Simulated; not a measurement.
Species: Bk3+. Configuration: [Rn] 5f5 6d2 7p1 (not the ground configuration). Calculated with a radial shooting solver on a logarithmic mesh with Libxc functionals: Dirac Kohn-Sham, BLYP, spin-unpolarised, spherical densities, finite nucleus; open shells fill j = l - 1/2 first; Fermi nuclear charge, rms radius 5.82 fm (estimated from 0.836 A^(1/3) + 0.57 fm).

Normalised radial functions P(r) = r R(r) (large component), r in bohr:

| r | 6d5/2 |
|---|---|
| 0.0006093 | 0.0000 |
| 0.0008324 | 0.0000 |
| 0.001137 | 0.0000 |
| 0.001554 | 0.0000 |
| 0.002122 | 0.0001 |
| 0.002923 | 0.0001 |
| 0.003993 | 0.0004 |
| 0.005455 | 0.0008 |
| 0.007453 | 0.0019 |
| 0.01018 | 0.0044 |
| 0.01402 | 0.0099 |
| 0.01915 | 0.0210 |
| 0.02617 | 0.0417 |
| 0.03575 | 0.0765 |
| 0.04884 | 0.1249 |
| 0.06726 | 0.1723 |
| 0.09189 | 0.1752 |
| 0.1255 | 0.0838 |
| 0.1715 | -0.0993 |
| 0.2362 | -0.2477 |
| 0.3226 | -0.1615 |
| 0.4408 | 0.1531 |
| 0.6022 | 0.3841 |
| 0.8227 | 0.2107 |
| 1.133 | -0.2960 |
| 1.548 | -0.7055 |
| 2.114 | -0.7570 |
| 2.889 | -0.5118 |
| 3.946 | -0.2169 |
| 5.435 | -0.0488 |
| 7.425 | -0.0051 |
| 10.14 | -0.0002 |

6d5/2 (empty): eigenvalue -28.934 eV, 3 radial nodes at r = 0.146, 0.384, 0.951 bohr, <r> = 2.17 bohr, 90 % of the charge inside 3.18 bohr.

Timing: the calculation behind this took 0.18 s (wall time) on one thread (processor not recorded).
